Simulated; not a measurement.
Consider the substitution at a C–N bond: `NC[SiH2]O` + CH₃SH → `CSC[SiH2]O` + NH₃.

Isolated molecules relaxed with PBE0-D4/def2-TZVP; ΔE leaves out vibrations. CCSD(T)/CBS adds triple-zeta CCSD(T) − MP2 to the extrapolated MP2 energy (def2 sets, frozen cores). This one scheme is used for every species. DFT in def2-TZVPP. Each species was taken in one conformer, which may not be the lowest.

CCSD(T)/CBS gives -0.52 eV.

Another level gave -0.45 eV. Which?
A. PBE/def2-TZVPP
B. HF/def2-TZVPP
C. r2SCAN-D4/def2-TZVPP
D. BLYP/def2-TZVPP

A. PBE -0.45, BLYP -0.38, r2SCAN-D4 -0.51, HF/def2-TZVPP -0.31 eV.

Largest T1 diagnostic among the species: 0.011.

In def2-TZVPP, CCSD(T) changes the Hartree–Fock value by −0.16 eV (the triples alone add −0.04 eV) and MP2 changes it by −0.23 eV. The D4 term adds −0.10 eV with B3LYP and −0.05 eV with PBE0; it sums over pairs of atoms, weighted by their polarisabilities, and B3LYP, whose exchange is more repulsive, gets the larger term.

B3LYP here is the variant with VWN-RPA as its local correlation; programs differ in this.

CCSD(T)/CBS has its own doubt, a few kJ/mol and more with outer-core shells, so smaller differences from it don't rank the levels.

Wall times of runs on species here (4 to 13 atoms): PBE0-D4/def2-TZVPP single point (4 runs), 0.35 to 4.3 s each; CCSD(T)/def2-TZVPP single point (4 runs), 1.4 s to 6.1 min each. They ran on 2 to 4 threads of various AMD EPYC, Arm Neoverse and Intel Xeon processors. The hosts were shared, so the times are rough. The program was a development build.
